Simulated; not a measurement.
The numbers below are computed, except where a source is named.
All-electron atom: V I in [Ar] 3d2.5 4s2 4p0.5 (fractional occupations, a model configuration). Level of theory: scalar-relativistic Kohn-Sham, BLYP, spin-unpolarised, spherical densities, point nucleus (a radial shooting solver on a logarithmic mesh with Libxc functionals).

Unscreened Slater integrals over Kohn-Sham orbitals (eV).

integral,value
"F0(4p,4p)",5.6102
"F2(4p,4p)",2.8462
"F0(4p,4s)",6.4152
"G1(4p,4s)",3.9007
"F0(4p,3d)",7.3707
"F2(4p,3d)",1.5522
"G1(4p,3d)",0.74547
"G3(4p,3d)",0.57644
"F0(4p,3p)",7.5169
"F2(4p,3p)",1.1192
"G0(4p,3p)",0.25850
"G2(4p,3p)",0.29371
"F0(4s,4s)",7.7267
"F0(4s,3d)",9.7059
"G2(4s,3d)",1.3975
"F0(4s,3p)",10.016
"G1(4s,3p)",0.59856
"F0(3d,3d)",18.895
"F2(3d,3d)",8.5672
"F4(3d,3d)",5.2980
"F0(3d,3p)",21.229
"F2(3d,3p)",9.8682
"G1(3d,3p)",12.274
"G3(3d,3p)",7.3731
"F0(3p,3p)",24.376
"F2(3p,3p)",12.204

Derived for the open shells (J is the average intra-shell exchange parameter used in DFT+U). 3d: Racah B = F2/49 - 5 F4/441 = 0.1148 eV, C = 35 F4/441 = 0.4205 eV, C/B = 3.66, F4/F2 = 0.618, J = (F2 + F4)/14 = 0.9904 eV. 4p: J = F2/5 = 0.5692 eV.

The run behind this took 0.13 s on one thread (processor not recorded).
